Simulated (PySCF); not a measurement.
# Name the molecule from its bond curve

A diatomic of charge 0 contains At. Its triplet curve at PBE0 in a double-zeta basis (scalar-relativistic core potentials, PySCF), in eV from the separated fragments:

| R (Å) | E (eV) |
| --- | --- |
| 1.811 | -0.665 |
| 1.895 | -1.271 |
| 1.980 | -1.594 |
| 2.043 | -1.703 |
| 2.106 | -1.729 |
| 2.169 | -1.694 |
| 2.253 | -1.580 |
| 2.359 | -1.373 |
| 2.485 | -1.091 |
| 2.654 | -0.754 |

The fit gives ωe = 574 cm⁻¹ and the rotational constant Bₑ = 0.2916 cm⁻¹.

Task: Which atom is the partner?

Result: The minimum lies at 2.098 Å, so the reduced mass is 16.8576 u Å² cm⁻¹/(Bₑ·Re²) = 13.13 u. With At at 209.99 u the partner weighs about 14.0 u: N. The molecule is AtN.

These are scalar-relativistic numbers at best; spin–orbit coupling would shift them, the dissociation energy most. The state is the lowest determinant that a PBE0 search found; another state may lie lower at other levels.
